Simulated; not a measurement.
Task: Ac82+, 7 electrons, occupied as [He] 2s2 2p3 (the NIST ground configuration). Method: Dirac Kohn-Sham, BLYP, spin-unpolarised, spherical densities, finite nucleus; open shells fill j = l - 1/2 first; Fermi nuclear charge, rms radius 5.6697 fm; computed with a radial shooting solver on a logarithmic mesh with Libxc functionals. Some entries of the table are withheld. Estimate them.

orbital,occ.,eigenvalue (hartree),r(max) (bohr)
1s1/2,2,-4283.759,0.008609
2s1/2,2,(1),0.05028
2p1/2,2,(2),0.03598
2p3/2,1,(3),0.04420

Result: 
(1) 2s1/2 eigenvalue (hartree): -1046.951
(2) 2p1/2 eigenvalue (hartree): -1030.547
(3) 2p3/2 eigenvalue (hartree): -903.0654

Timing: the run behind this took 0.04 s on one thread (processor not recorded).
